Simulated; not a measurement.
```xyz
11

C    -1.583   -0.631    0.315
Si   -0.469    0.646   -0.478
Ge    1.816    0.110   -0.048
F     1.923   -0.134    1.688
H    -1.393   -0.684    1.389
H    -1.406   -1.621   -0.111
H    -2.634   -0.375    0.162
H    -0.733    2.006    0.064
H    -0.653    0.691   -1.955
H     2.292   -1.223   -0.661
H     2.839    1.216   -0.365
```

Charge 0, multiplicity 1.

(1) List the PBE/def2-TZVPP orbital energies in eV (the Gaussian-basis code of the program). (Estimate.)

Answers

(1) The program gave: Occupied: -10804.91, -1779.75, -1338.22, -1191.66, -1191.63, -1191.63, -658.82, -268.95, -162.85, -137.51, -114.36, -114.25, -114.24, -94.26, -94.23, -94.21, -30.54, -30.11, -30.09, -30.03, -30.01, -27.70, -17.62, -14.10, -12.42, -10.35, -10.32, -9.92, -9.56, -9.14, -8.40, -8.29, -7.80, -6.90. Lowest empty: -1.36, -0.57, -0.30, 0.65, 0.71, 0.92, 1.42, 1.73.
